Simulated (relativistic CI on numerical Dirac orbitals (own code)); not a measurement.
# Rf LI: computed level list

Calculated at this level of theory: Dirac-Coulomb-Breit CI, orbitals from a KLI potential per configuration, a model potential for QED, unscaled Slater integrals (own radial code, finite nucleus).

CI space (outside the closed core [Ar] 3d10 4p6): 4s²4d¹⁰4f⁸, 4s²4d⁹4f⁹, 4s²4d⁸4f¹⁰, 4s²4d¹⁰4f⁷5s, 4s²4d¹⁰4f⁶5s², 4s4d¹⁰4f⁹, 4s²4d¹⁰4f⁷6s, 4d¹⁰4f¹⁰, 4s²4d¹⁰4f⁷7s, 4s4d¹⁰4f⁷5s². Levels of other configurations are missing.

```
No.  Configuration  Term   J  E (cm⁻¹)   %  Lifetime (s)
 41     4s²4d¹⁰4f⁸    ³F   2    417062  34      8.37e-05
 42     4s²4d¹⁰4f⁸    ⁵L  10    418652  43      5.72e-06
 43     4s²4d¹⁰4f⁸    ³G   4    419162  26      1.21e-05
 44     4s²4d¹⁰4f⁸    ⁵L   9    421585  53      6.17e-06
 45     4s²4d¹⁰4f⁸    ³G   3    423532  20      3.78e-06
 46     4s²4d¹⁰4f⁸    ⁵L   8    425152  43      6.72e-06
 47     4s²4d¹⁰4f⁸    ³F   3    429303  32      8.31e-06
 48     4s²4d¹⁰4f⁸    ³H   5    433965  25      2.89e-05
 49     4s²4d¹⁰4f⁸    ⁵I   4    435505  22      3.27e-06
 50     4s²4d¹⁰4f⁸    ⁵H   6    437162  40      3.88e-06
 51     4s²4d¹⁰4f⁸    ⁵F   5    447024  18      3.13e-06
 52     4s²4d¹⁰4f⁸    ³O  12    447120  65      1.19e+00
 53     4s²4d¹⁰4f⁸    ³N  11    447933  54      2.33e-05
 54     4s²4d¹⁰4f⁸    ⁵I   8    454216  28      4.97e-06
 55     4s²4d¹⁰4f⁸    ³F   4    455870  23      3.97e-06
 56     4s²4d¹⁰4f⁸    ⁵K   9    456186  43      4.79e-06
 57     4s²4d¹⁰4f⁸    ⁵G   6    460192  23      4.20e-06
 58     4s²4d¹⁰4f⁸    ⁵H   3    461959  32      4.43e-06
 59     4s²4d¹⁰4f⁸    ⁵I   7    462402  38      5.94e-06
 60     4s²4d¹⁰4f⁸    ⁵G   2    463565  37      3.51e-06
 61     4s²4d¹⁰4f⁸    ⁵D   1    471311  34      3.88e-06
 62     4s²4d¹⁰4f⁸    ⁵I   5    472369  26      3.85e-06
 63     4s²4d¹⁰4f⁸    ³M  10    473752  71      3.11e-05
 64     4s²4d¹⁰4f⁸    ⁵G   4    479705  25      2.99e-06
 65     4s²4d¹⁰4f⁸    ⁵F   1    481862  27      3.16e-06
 66     4s²4d¹⁰4f⁸    ⁵P   3    482732  24      4.84e-06
 67     4s²4d¹⁰4f⁸    ⁵H   7    485329  34      5.84e-06
 68     4s²4d¹⁰4f⁸    ³K   8    487989  44      1.48e-05
 69     4s²4d¹⁰4f⁸    ⁵F   2    490574  26      3.77e-06
 70     4s²4d¹⁰4f⁸    ³I   6    491332  19      6.61e-06
 71     4s²4d¹⁰4f⁸    ³H   5    494388  24      7.18e-06
 72     4s²4d¹⁰4f⁸    ³H   4    498510  21      5.17e-06
 73     4s²4d¹⁰4f⁸    ³K   7    500378  31      7.88e-06
 74     4s²4d¹⁰4f⁸    ³L   9    500565  39      4.66e-05
 75     4s²4d¹⁰4f⁸    ³I   6    503828  29      1.42e-05
 76     4s²4d¹⁰4f⁸    ³K   8    506495  40      5.88e-06
 77     4s²4d¹⁰4f⁸    ⁵K   7    510062  24      7.68e-06
 78     4s²4d¹⁰4f⁸    ³H   5    513944  32      1.07e-05
 79     4s²4d¹⁰4f⁸    ³F   2    516263  58      9.34e-06
 80     4s²4d¹⁰4f⁸    ¹I   6    519168  23      4.72e-06
 81     4s²4d¹⁰4f⁸    ³H   4    524958  36      8.80e-06
 82     4s²4d¹⁰4f⁸    ⁵H   5    525072  31      4.82e-06
 83     4s²4d¹⁰4f⁸    ⁵G   3    526401  24      4.14e-06
 84     4s²4d¹⁰4f⁸    ³P   0    533849  51      7.10e-05
 85     4s²4d¹⁰4f⁸    ³G   3    534952  36      1.44e-05
 86     4s²4d¹⁰4f⁸    ³F   2    541100  24      7.21e-06
 87     4s²4d¹⁰4f⁸    ³P   1    543797  43      8.69e-06
 88     4s²4d¹⁰4f⁸    ³H   4    544052  26      8.21e-06
 89     4s²4d¹⁰4f⁸    ³G   4    547521  25      4.18e-06
 90     4s²4d¹⁰4f⁸    ³M   8    549249  28      5.04e-06
 91     4s²4d¹⁰4f⁸    ³H   6    551498  30      6.10e-06
 92     4s²4d¹⁰4f⁸    ³H   5    553420  22      4.79e-06
 93     4s²4d¹⁰4f⁸    ³F   3    560656  21      5.40e-06
 94     4s²4d¹⁰4f⁸    ⁵G   2    562325  30      3.04e-06
 95     4s²4d¹⁰4f⁸    ³I   6    563563  28      1.21e-05
 96     4s²4d¹⁰4f⁸    ⁵F   2    564022  39      3.77e-06
 97     4s²4d¹⁰4f⁸    ³M  10    573895  38      5.88e-05
 98     4s²4d¹⁰4f⁸    ³L   7    573940  33      5.81e-06
 99     4s²4d¹⁰4f⁸    ⁵D   3    575632  38      1.76e-06
100     4s²4d¹⁰4f⁸    ³G   3    576705  26      6.00e-06
101     4s²4d¹⁰4f⁸    ¹L   8    577556  29      1.53e-05
102     4s²4d¹⁰4f⁸    ⁵G   4    580913  22      5.24e-06
103     4s²4d¹⁰4f⁸    ³M   9    581320  43      1.38e-05
104     4s²4d¹⁰4f⁸    ⁵D   2    586566  24      4.28e-06
105     4s²4d¹⁰4f⁸    ³H   5    588827  36      9.12e-06
106     4s²4d¹⁰4f⁸    ⁷F   1    589148  41      1.37e-06
107     4s²4d¹⁰4f⁸    ³H   4    591486  26      3.96e-06
108     4s²4d¹⁰4f⁸    ⁵H   3    592542  26      4.54e-06
109     4s²4d¹⁰4f⁸    ³K   6    601319  21      2.82e-06
110     4s²4d¹⁰4f⁸    ⁵D   0    601847  54      5.55e-06
```

Energies count from the lowest computed level; lifetimes are radiative, by E1, M1, E2, M2 decay to levels of this space only.

The mean weight of the leading LS term, summed over parents, in these 70 levels is 33 %, and that of the leading jj configuration (from the same eigenvectors) 88 %, so jj coupling describes them better and the LS labels are nominal.

At this charge energies of transitions that change n are usually good to better than 1 %, and those within a shell (Δn = 0) to a few per cent.

LS names give the leading component of a level, which can be under half, so a name can repeat, a term be missing and a line seem to break the LS rules.

Run time: the run behind this needed 23 s (wall time) on one thread (processor not recorded).
